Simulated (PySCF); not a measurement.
**Where the electron goes**

Species: 2-(ethylthio)butane, C6H14S.
Structure used (PBE0-D3(BJ)/def2-SVP), in Å, numbered top down from 1:
```
atom  x, y, z in Å
C1    -2.345   -1.140   -0.364
C2    -2.016    0.259   -0.852
S3    -0.293    0.484   -1.376
C4     0.553    0.599    0.247
C5     0.445    2.002    0.822
C6     2.004    0.152    0.077
C7     2.174   -1.324   -0.242
H8    -3.407   -1.216   -0.079
H9    -2.141   -1.885   -1.147
H10   -1.746   -1.412    0.519
H11   -2.611    0.511   -1.743
H12   -2.260    1.020   -0.093
H13    0.047   -0.117    0.918
H14    0.910    2.051    1.821
H15   -0.603    2.320    0.924
H16    0.953    2.727    0.167
H17    2.476    0.771   -0.707
H18    2.539    0.396    1.012
H19    1.638   -1.590   -1.165
H20    3.236   -1.584   -0.372
H21    1.773   -1.953    0.568
```

Computed with TDDFT CAM-B3LYP/def2-SVPD, vertical, gas phase, core orbitals frozen in the response (PySCF).

Frontier orbitals with the atoms that hold most of them (Löwdin shares over 4%, at most four atoms; ? is withheld):

```tsv
orbital	ε (eV)	atoms
HOMO-3	-10.87	C6 22%, C7 15%, H17 11%, C4 10%
HOMO-2	-10.44	C6 17%, S3 16%, C2 15%, C4 14%
HOMO-1	-9.64	S3 49%, C4 16%, C2 9%, H13 4%
HOMO	-7.56	?
LUMO	?	?
LUMO+1	1.46	S3 35%, C6 9%, C7 8%, H17 6%
LUMO+2	1.66	S3 59%, H10 5%, H13 5%
```

Give the leading atoms of the LUMO.

S3 (bonded to 2 C) 22%; C1 (bonded to C and 3 H) 15%; C2 (bonded to C, S and 2 H) 8%; C5 (bonded to C and 3 H) 8%. By element: carbon 30% or more, sulfur 22%.

Give the leading atoms of the HOMO.

S3 (bonded to 2 C) 68%; C2 (bonded to C, S and 2 H) 8%; C4 (bonded to 2 C, S and H) 7%; C5 (bonded to C and 3 H) 4%. By element: sulfur 68%, carbon 20% or more.

What is the LUMO energy, and the HOMO–LUMO gap?

ε(LUMO) = 1.29 eV; the gap is 8.85 eV (0.3253 hartree).

The HOMO–LUMO gap is 8.85 eV. Where does the response calculation put the lowest singlet, and from which orbitals?

S1 is at 5.46 eV (f = 0.0008), 3.39 eV below the gap, made of HOMO→LUMO+1 (53%), HOMO→LUMO (15%), HOMO→LUMO+4 (14%). Its leading pair isn't HOMO and LUMO; the energies of that pair differ by 9.02 eV. Without the coupling terms of the response equations the lowest excitation would equal the gap.

Next come S2 at 6.19 eV (f 0.040), HOMO→LUMO (66%), HOMO→LUMO+2 (12%), HOMO→LUMO+1 (10%); S3 at 6.44 eV (f 0.0057), HOMO→LUMO+2 (77%), HOMO→LUMO (14%); S4 at 6.75 eV (f 0.015), HOMO→LUMO+3 (76%), HOMO→LUMO+5 (15%); S5 at 7.09 eV (f 0.0060), HOMO→LUMO+5 (30%), HOMO→LUMO+9 (17%), HOMO→LUMO+3 (16%).

Time: 1.9 min wall. Hardware: an Arm Neoverse V2 with one thread, no GPU, shared host.

One conformer stands for the species.
